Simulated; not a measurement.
Species: Si25Ge4H36 nanodot, form with Ge on sites drawn at random (charge 0, multiplicity 1).

All values below come from PBE-D3(BJ)/def2-SVP. No frequencies were computed at this level.

Input:
```yaml
crystal:
  periodic: [false, false, false]
  atoms:
    - { symbol: Ge, position_ang: [-0.004074, -0.037213, -0.001449] }
    - { symbol: Si, position_ang: [-1.422454, -1.466091, 1.430573] }
    - { symbol: Si, position_ang: [-1.41283, 1.316265, -1.476497] }
    - { symbol: Si, position_ang: [1.430791, -1.432571, -1.433509] }
    - { symbol: Si, position_ang: [1.386923, 1.439166, 1.422207] }
    - { symbol: Si, position_ang: [-2.77594, -2.732161, -0.059932] }
    - { symbol: Si, position_ang: [-2.812487, -0.071435, -2.789868] }
    - { symbol: Si, position_ang: [-2.681095, -0.03367, 2.836124] }
    - { symbol: Ge, position_ang: [-2.603538, 2.758405, 0.020676] }
    - { symbol: Si, position_ang: [-0.06544, -2.723812, -2.758308] }
    - { symbol: Si, position_ang: [0.069419, -2.782979, 2.723395] }
    - { symbol: Ge, position_ang: [0.134299, 2.634178, -2.749421] }
    - { symbol: Si, position_ang: [-0.08194, 2.759607, 2.763653] }
    - { symbol: Si, position_ang: [2.750303, -2.743936, 0.042942] }
    - { symbol: Si, position_ang: [2.783456, 0.030868, -2.731844] }
    - { symbol: Si, position_ang: [2.709329, -0.048382, 2.735278] }
    - { symbol: Si, position_ang: [2.703709, 2.774102, -0.05189] }
    - { symbol: Si, position_ang: [-4.154783, -1.459108, -1.465259] }
    - { symbol: Ge, position_ang: [-3.96223, 1.429483, 1.502556] }
    - { symbol: Si, position_ang: [-1.504504, -4.072698, -1.497443] }
    - { symbol: Si, position_ang: [-1.502101, -1.476108, -4.125907] }
    - { symbol: Si, position_ang: [-1.486732, 1.487038, 4.147694] }
    - { symbol: Si, position_ang: [-1.478869, 4.180753, 1.540089] }
    - { symbol: Si, position_ang: [1.500031, -4.124294, 1.455255] }
    - { symbol: Si, position_ang: [1.46494, -1.496873, 4.089856] }
    - { symbol: Si, position_ang: [1.575629, 1.41862, -4.163612] }
    - { symbol: Si, position_ang: [1.466462, 4.131623, -1.496404] }
    - { symbol: Si, position_ang: [4.085302, -1.465086, 1.477082] }
    - { symbol: Si, position_ang: [4.084928, 1.508809, -1.461752] }
    - { symbol: H, position_ang: [-3.618321, -3.587976, 0.805807] }
    - { symbol: H, position_ang: [-3.639611, 0.830128, -3.62268] }
    - { symbol: H, position_ang: [-3.596532, -0.873401, 3.631836] }
    - { symbol: H, position_ang: [-3.587383, 3.599005, -0.811682] }
    - { symbol: H, position_ang: [0.797201, -3.575486, -3.607679] }
    - { symbol: H, position_ang: [-0.803979, -3.636848, 3.556632] }
    - { symbol: H, position_ang: [-0.742982, 3.503377, -3.665599] }
    - { symbol: H, position_ang: [0.821901, 3.581855, 3.602601] }
    - { symbol: H, position_ang: [3.602944, -3.568855, -0.839594] }
    - { symbol: H, position_ang: [3.657642, -0.861969, -3.525013] }
    - { symbol: H, position_ang: [3.544732, 0.831958, 3.580884] }
    - { symbol: H, position_ang: [3.531787, 3.621254, 0.83666] }
    - { symbol: H, position_ang: [-4.901045, -2.362036, -2.361386] }
    - { symbol: H, position_ang: [-5.223324, -0.744358, -0.763009] }
    - { symbol: H, position_ang: [-5.232265, 0.856326, 0.895988] }
    - { symbol: H, position_ang: [-4.628832, 2.421496, 2.458831] }
    - { symbol: H, position_ang: [-2.412108, -4.796379, -2.40685] }
    - { symbol: H, position_ang: [-0.822983, -5.169178, -0.80458] }
    - { symbol: H, position_ang: [-2.394962, -2.383906, -4.867606] }
    - { symbol: H, position_ang: [-0.815825, -0.759396, -5.204674] }
    - { symbol: H, position_ang: [-2.419501, 2.385272, 4.855886] }
    - { symbol: H, position_ang: [-0.768173, 0.835626, 5.249762] }
    - { symbol: H, position_ang: [-2.473628, 4.835249, 2.406601] }
    - { symbol: H, position_ang: [-0.802875, 5.295251, 0.868542] }
    - { symbol: H, position_ang: [0.815179, -5.215268, 0.755373] }
    - { symbol: H, position_ang: [2.408364, -4.85912, 2.354292] }
    - { symbol: H, position_ang: [0.74747, -0.821391, 5.175393] }
    - { symbol: H, position_ang: [2.383652, -2.382537, 4.828924] }
    - { symbol: H, position_ang: [0.880666, 0.743464, -5.261066] }
    - { symbol: H, position_ang: [2.47154, 2.361652, -4.853113] }
    - { symbol: H, position_ang: [0.684369, 5.184375, -0.842717] }
    - { symbol: H, position_ang: [2.357468, 4.870801, -2.407775] }
    - { symbol: H, position_ang: [4.808587, -2.367312, 2.39332] }
    - { symbol: H, position_ang: [5.18584, -0.7764, 0.7967] }
    - { symbol: H, position_ang: [5.193705, 0.858173, -0.756142] }
    - { symbol: H, position_ang: [4.794776, 2.424052, -2.377151] }
basis:
  gaussian: { orbitals: def2-svp }
hamiltonian:
  xc: pbe
  dispersion: d3bj
relax:
  max_steps: 150
  f_tol: 0.02
scf:
  lower_state_search: "off"
```

Output:

```
Functional definition: PBE
these checks for a lower state are left out or cut short: stability, starts, cluster_reference, orbital_swaps, neighbouring_geometries, increment
8392 factors; their error is unknown
mean field evaluation 1: about -423376.2185 eV, gradient 5.4e1 eV
mean field evaluation 2: about -423371.2622 eV, gradient 7.3e1 eV
mean field evaluation 4: about -423384.3010 eV, gradient 8.3e0 eV
mean field evaluation 8: about -423384.4346 eV, gradient 9.2e-1 eV
mean field evaluation 16: about -423383.5618 eV, gradient 9.8e-3 eV
mean field -423383.56182801 eV, -15559.0589174940 hartree, gradient 2.8e-6 eV, S^2 0.000000; 0 other end points of the search recorded, 0 dependent functions left out
reference -423383.56192679 eV, -15559.0589211242 hartree; 257, 257 occupied and 501, 501 virtual orbitals, 8392 factors
relax step   1: F+E_penalty+E_count = -423388.68557382 eV  Δ(F+E_penalty+E_count) = +0.000e0 eV  max|allowed force component| = 6.004e-1 eV/Å  Δτ_max = 0.0000 Å  (24 SCF iters, accepted)
these checks for a lower state are left out or cut short: stability, starts, cluster_reference, orbital_swaps, neighbouring_geometries, increment
8392 factors; their error is unknown
mean field evaluation 32: about -423384.3862 eV, gradient 3.5e-1 eV
mean field -423384.38650646 eV, -15559.0892238679 hartree, gradient 2.0e-6 eV, S^2 0.000000; 0 other end points of the search recorded, 0 dependent functions left out
reference -423384.38660554 eV, -15559.0892275090 hartree; 257, 257 occupied and 501, 501 virtual orbitals, 8392 factors
relax step   2: F+E_penalty+E_count = -423389.56638902 eV  Δ(F+E_penalty+E_count) = -8.808e-1 eV  max|allowed force component| = 3.941e-1 eV/Å  Δτ_max = 0.1953 Å  (26 SCF iters, accepted)
these checks for a lower state are left out or cut short: stability, starts, cluster_reference, orbital_swaps, neighbouring_geometries, increment
8392 factors; their error is unknown
mean field -423384.57658427 eV, -15559.0962090987 hartree, gradient 2.5e-6 eV, S^2 0.000000; 0 other end points of the search recorded, 0 dependent functions left out
reference -423384.57668378 eV, -15559.0962127556 hartree; 257, 257 occupied and 501, 501 virtual orbitals, 8392 factors
relax step   3: F+E_penalty+E_count = -423389.72776049 eV  Δ(F+E_penalty+E_count) = -1.614e-1 eV  max|allowed force component| = 9.951e-2 eV/Å  Δτ_max = 0.0795 Å  (21 SCF iters, accepted)
these checks for a lower state are left out or cut short: stability, starts, cluster_reference, orbital_swaps, neighbouring_geometries, increment
8392 factors; their error is unknown
mean field -423384.58454355 eV, -15559.0965015968 hartree, gradient 2.2e-6 eV, S^2 0.000000; 0 other end points of the search recorded, 0 dependent functions left out
reference -423384.58464304 eV, -15559.0965052528 hartree; 257, 257 occupied and 501, 501 virtual orbitals, 8392 factors
relax step   4: F+E_penalty+E_count = -423389.74961578 eV  Δ(F+E_penalty+E_count) = -2.186e-2 eV  max|allowed force component| = 2.542e-2 eV/Å  Δτ_max = 0.0634 Å  (20 SCF iters, accepted)
these checks for a lower state are left out or cut short: stability, starts, cluster_reference, orbital_swaps, neighbouring_geometries, increment
8392 factors; their error is unknown
mean field -423384.58951112 eV, -15559.0966841514 hartree, gradient 1.9e-6 eV, S^2 0.000000; 0 other end points of the search recorded, 0 dependent functions left out
reference -423384.58961065 eV, -15559.0966878093 hartree; 257, 257 occupied and 501, 501 virtual orbitals, 8392 factors
relax step   5: F+E_penalty+E_count = -423389.75204576 eV  Δ(F+E_penalty+E_count) = -2.430e-3 eV  max|allowed force component| = 2.699e-2 eV/Å  Δτ_max = 0.0361 Å  (21 SCF iters, accepted)
these checks for a lower state are left out or cut short: stability, starts, cluster_reference, orbital_swaps, neighbouring_geometries, increment
8392 factors; their error is unknown
mean field evaluation 64: about -423384.5900 eV, gradient 1.9e-6 eV
mean field -423384.59001306 eV, -15559.0967025975 hartree, gradient 1.9e-6 eV, S^2 0.000000; 0 other end points of the search recorded, 0 dependent functions left out
reference -423384.59011262 eV, -15559.0967062561 hartree; 257, 257 occupied and 501, 501 virtual orbitals, 8392 factors
relax step   6: F+E_penalty+E_count = -423389.75256740 eV  Δ(F+E_penalty+E_count) = -5.216e-4 eV  max|allowed force component| = 8.040e-3 eV/Å  Δτ_max = 0.0242 Å  (21 SCF iters, accepted)
Total energy: -423389.75266696 eV, -15559.2864266289 hartree
Atom 0 at    -0.017428     0.007138    -0.012633 Å, force     0.001232    -0.000075    -0.000471 eV/Å
Atom 1 at    -1.388204    -1.388650     1.380569 Å, force     0.002147    -0.000488     0.001390 eV/Å
Atom 2 at    -1.404355     1.378674    -1.412656 Å, force    -0.001757     0.003888    -0.000960 eV/Å
Atom 3 at     1.380238    -1.380637    -1.386873 Å, force    -0.001359    -0.001004    -0.001923 eV/Å
Atom 4 at     1.369255     1.391301     1.374576 Å, force    -0.000119     0.001547    -0.000593 eV/Å
Atom 5 at    -2.735959    -2.738537    -0.004474 Å, force    -0.000359    -0.000274     0.000079 eV/Å
Atom 6 at    -2.755767    -0.019192    -2.741968 Å, force     0.000598     0.000153    -0.001523 eV/Å
Atom 7 at    -2.724611    -0.032134     2.771485 Å, force    -0.003737    -0.002350    -0.002879 eV/Å
Atom 8 at    -2.761216     2.774955    -0.000225 Å, force    -0.002685    -0.004863    -0.000052 eV/Å
Atom 9 at    -0.002195    -2.725773    -2.742515 Å, force     0.000371     0.000109     0.001258 eV/Å
Atom 10 at     0.002962    -2.743122     2.718424 Å, force     0.000924     0.000462     0.000502 eV/Å
Atom 11 at     0.025081     2.727784    -2.799478 Å, force    -0.001496    -0.001961    -0.000623 eV/Å
Atom 12 at    -0.004310     2.731525     2.744430 Å, force     0.002689    -0.000608     0.002218 eV/Å
Atom 13 at     2.726867    -2.735265    -0.005431 Å, force     0.002270     0.001177    -0.001141 eV/Å
Atom 14 at     2.765403    -0.016055    -2.721280 Å, force     0.002112    -0.000860     0.001961 eV/Å
Atom 15 at     2.721143     0.000982     2.717036 Å, force    -0.001255     0.000502     0.000844 eV/Å
Atom 16 at     2.724239     2.745959     0.000085 Å, force     0.000571    -0.000661    -0.000398 eV/Å
Atom 17 at    -4.098721    -1.475112    -1.459356 Å, force     0.001504    -0.002378     0.000257 eV/Å
Atom 18 at    -4.152463     1.461187     1.538452 Å, force     0.008040     0.005886     0.004041 eV/Å
Atom 19 at    -1.473803    -4.077526    -1.484328 Å, force     0.001442     0.001008     0.000312 eV/Å
Atom 20 at    -1.473728    -1.468007    -4.093522 Å, force     0.000113    -0.001275     0.001055 eV/Å
Atom 21 at    -1.462435     1.458189     4.097973 Å, force    -0.000166     0.002329     0.000510 eV/Å
Atom 22 at    -1.455453     4.121306     1.506801 Å, force    -0.001843     0.000050     0.000682 eV/Å
Atom 23 at     1.469680    -4.095070     1.456776 Å, force    -0.001412     0.000979     0.002196 eV/Å
Atom 24 at     1.469440    -1.477339     4.067365 Å, force     0.001437     0.001141    -0.000034 eV/Å
Atom 25 at     1.545996     1.425342    -4.134191 Å, force    -0.001448     0.005828     0.000924 eV/Å
Atom 26 at     1.486470     4.107741    -1.477264 Å, force     0.002253    -0.001003     0.001581 eV/Å
Atom 27 at     4.075732    -1.468540     1.460357 Å, force    -0.001281    -0.000409     0.000375 eV/Å
Atom 28 at     4.084988     1.482489    -1.458704 Å, force    -0.001607     0.000363    -0.001724 eV/Å
Atom 29 at    -3.604693    -3.625288     0.858612 Å, force    -0.000461     0.000126    -0.000353 eV/Å
Atom 30 at    -3.639190     0.836436    -3.621617 Å, force    -0.000569     0.000275    -0.000378 eV/Å
Atom 31 at    -3.561478    -0.918999     3.665212 Å, force    -0.000076    -0.001189     0.000490 eV/Å
Atom 32 at    -3.667522     3.687358    -0.883915 Å, force     0.000985    -0.000252    -0.001175 eV/Å
Atom 33 at     0.860628    -3.604686    -3.619457 Å, force     0.000767     0.001062     0.000600 eV/Å
Atom 34 at    -0.861730    -3.618372     3.597133 Å, force    -0.000232     0.000553     0.000810 eV/Å
Atom 35 at    -0.853029     3.626925    -3.724124 Å, force     0.000855    -0.000754     0.002211 eV/Å
Atom 36 at     0.873458     3.585355     3.631567 Å, force    -0.000122     0.001212     0.000358 eV/Å
Atom 37 at     3.606914    -3.602788    -0.876411 Å, force    -0.000450    -0.001829    -0.000350 eV/Å
Atom 38 at     3.670461    -0.899536    -3.549851 Å, force    -0.001143    -0.000698    -0.002320 eV/Å
Atom 39 at     3.596631     0.865140     3.596151 Å, force    -0.000364     0.000224    -0.000631 eV/Å
Atom 40 at     3.601217     3.613674     0.874303 Å, force     0.000177     0.000043     0.001200 eV/Å
Atom 41 at    -4.751032    -2.445770    -2.415827 Å, force     0.000062     0.000143    -0.001153 eV/Å
Atom 42 at    -5.190296    -0.741983    -0.728440 Å, force    -0.000806    -0.000056    -0.001509 eV/Å
Atom 43 at    -5.326117     0.742390     0.824253 Å, force    -0.003751    -0.003551    -0.003260 eV/Å
Atom 44 at    -4.760401     2.467048     2.563131 Å, force    -0.002254    -0.000416     0.001132 eV/Å
Atom 45 at    -2.448962    -4.691313    -2.462064 Å, force    -0.001123    -0.000407     0.001424 eV/Å
Atom 46 at    -0.763446    -5.199373    -0.778217 Å, force     0.000405    -0.000303    -0.000783 eV/Å
Atom 47 at    -2.427611    -2.447102    -4.737223 Å, force    -0.001099     0.001430    -0.000347 eV/Å
Atom 48 at    -0.759427    -0.729610    -5.192197 Å, force    -0.000325    -0.000336     0.000132 eV/Å
Atom 49 at    -2.442623     2.425845     4.719647 Å, force    -0.000043     0.000738    -0.000283 eV/Å
Atom 50 at    -0.732647     0.765364     5.215737 Å, force    -0.000765    -0.000586    -0.002135 eV/Å
Atom 51 at    -2.423118     4.744336     2.485206 Å, force     0.002142     0.000533     0.001445 eV/Å
Atom 52 at    -0.726481     5.234667     0.805917 Å, force    -0.000134    -0.001352    -0.001172 eV/Å
Atom 53 at     0.755600    -5.207099     0.738999 Å, force    -0.000057     0.000616    -0.000019 eV/Å
Atom 54 at     2.441951    -4.720592     2.429506 Å, force     0.000627    -0.000148    -0.000409 eV/Å
Atom 55 at     0.753707    -0.771725     5.185908 Å, force     0.000675     0.000125     0.001388 eV/Å
Atom 56 at     2.452295    -2.444633     4.684974 Å, force    -0.001217    -0.001519     0.000023 eV/Å
Atom 57 at     0.851928     0.699766    -5.253579 Å, force    -0.000139     0.000004     0.000626 eV/Å
Atom 58 at     2.529015     2.394571    -4.747317 Å, force     0.001687    -0.001125    -0.000861 eV/Å
Atom 59 at     0.739656     5.205143    -0.770414 Å, force     0.000639     0.001282    -0.000423 eV/Å
Atom 60 at     2.473706     4.751048    -2.422192 Å, force    -0.000131    -0.000149    -0.001339 eV/Å
Atom 61 at     4.698767    -2.436629     2.438992 Å, force     0.000182    -0.000051    -0.000291 eV/Å
Atom 62 at     5.190287    -0.757512     0.743563 Å, force    -0.000418    -0.000882    -0.000080 eV/Å
Atom 63 at     5.207332     0.790363    -0.735561 Å, force    -0.001141    -0.000150    -0.000852 eV/Å
Atom 64 at     4.699406     2.453967    -2.439834 Å, force     0.000437     0.000173     0.000423 eV/Å
Dipole moment:    -0.024142     0.019182    -0.015499 e Å
Checks for a lower state left out: stability, starts, cluster_reference, orbital_swaps, neighbouring_geometries, increment
```

Cost: roughly 11 core-minutes.
